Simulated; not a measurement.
Program: an electronic-structure code. Geometries: PBE0-D4/def2-TZVP. ΔE: electronic, gas phase. CCSD(T)/CBS adds triple-zeta CCSD(T) − MP2 to the extrapolated MP2 energy (def2 sets, frozen cores). This one scheme is used for every species. Elements past krypton have def2 core potentials. For Sb outer-core shells are correlated without core-valence functions, which leaves a few kJ/mol of doubt a bond. Each species was taken in one conformer, which may not be the lowest.

Reaction (substitution at a C–O bond): `OC[SiH2][SbH2]` + H₂S → `SC[SiH2][SbH2]` + H₂O

`OC[SiH2][SbH2]`:

```xyz
11

O    -1.176    0.896    1.149
C     0.213    0.625    1.122
Si    0.649   -0.938    0.139
Sb   -0.295   -0.814   -2.257
H    -1.496    0.924    0.242
H     0.789    1.478    0.733
H     0.523    0.484    2.161
H     0.079   -2.148    0.789
H     2.127   -1.096    0.042
H     0.358    0.755   -2.448
H    -1.770   -0.165   -1.672
```

H₂S:

Cartesian coordinates in Å:
```
S -0.234 -0.401 0.410
H 0.332 -0.532 -0.799
H -0.098 0.933 0.389
```

`SC[SiH2][SbH2]`:

Cartesian coordinates in Å:
```
S 0.427 0.852 2.500
C -0.098 -0.185 1.108
Si 0.115 0.705 -0.535
Sb -0.532 -0.736 -2.572
H 1.652 1.147 2.037
H 0.416 -1.148 1.121
H -1.160 -0.381 1.273
H -0.711 1.940 -0.540
H 1.546 1.095 -0.681
H 0.317 -2.069 -1.919
H -1.973 -1.220 -1.791
```

H₂O:

Cartesian coordinates in Å:
```
O 0.312 0.231 -0.031
H -0.035 -0.373 -0.691
H -0.277 0.142 0.722
```

```
         level  ΔE (kJ/mol)
MP2/def2-TZVPP        -64.6
MP2/def2-QZVPP        -68.1
```

(1) What does CCSD(T)/CBS give? (An estimate is asked.)

Largest T1 diagnostic among the species: 0.013.

Results:

(1) Computed: -60.3 kJ/mol. The listed levels differ from it by -4.3, -7.8 kJ/mol.

From PBE to PBE0 (25 % exact exchange), in def2-TZVPP and without D4, ΔE moves by −3.6 kJ/mol. In def2-TZVPP, CCSD(T) changes the Hartree–Fock value by −8.4 kJ/mol (the triples alone add −1.4 kJ/mol) and MP2 changes it by −18.5 kJ/mol.

CCSD(T)/CBS has its own doubt, a few kJ/mol and more with outer-core shells, so smaller differences from it don't rank the levels.

Wall-clock times of runs on species here (3 to 11 atoms): PBE0-D4/def2-TZVPP single point (4 runs), 0.2 to 4.1 s each on 2 to 4 threads; PBE0-D4/def2-TZVP vibrational analysis (2 runs), 0.8 to 2.9 s each on 2 threads; CCSD(T)/def2-QZVPP single point (2 runs), 1.4 to 8 s each on 2 threads; PBE0-D4/def2-TZVP relaxation (4 runs), 0.6 to 36 s each on 2 to 4 threads; MP2/def2-QZVPP single point (2 runs), 21 to 27 s each on 4 threads; CCSD(T)/def2-TZVPP single point (4 runs), 0.3 s to 4.2 min each on 2 to 4 threads. They ran on Arm Neoverse V1 or Arm Neoverse V2 (where recorded). Some hosts were shared, and the program was a development build.
